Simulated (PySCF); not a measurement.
The same groups moved round the core (butadiene methoxy). All species are isolated molecules in the gas phase. One relaxed conformer stands for each flexible species; it need not be the lowest. Strings in code marks are SMILES.

The four lowest singlet excitations (Tamm–Dancoff). These are PBE-D3(BJ)/def2-TZVP // B3LYP-D3(BJ)/def2-TZVP (PySCF) values and carry that method's errors. Excitations are Tamm–Dancoff values on a coarser integration grid. The basis has no diffuse functions, so Rydberg states are missing or too high.

```json
[
 {"state": "S1", "energy (eV)": "5.65", "wavelength (nm)": "219", "oscillator strength": "0.733"},
 {"state": "S2", "energy (eV)": "5.72", "wavelength (nm)": "217", "oscillator strength": "0.011"},
 {"state": "S3", "energy (eV)": "6.15", "wavelength (nm)": "202", "oscillator strength": "0.005"},
 {"state": "S4", "energy (eV)": "6.24", "wavelength (nm)": "199", "oscillator strength": "0.261"}
]
```

Name which member gives these states.
A) `C=CC(=C)OC` (C–C–C–O torsion 0°, C–C–O–C torsion 0°)
B) `C=C/C=C/OC` (C–C–C–C torsion -180°, C–C–O–C torsion 0°)
C) `C=C/C=C\OC` (C–C–C–C torsion -180°, C–C–O–C torsion 180°)

B, `C=C/C=C/OC` (C–C–C–C torsion -180°, C–C–O–C torsion 0°)
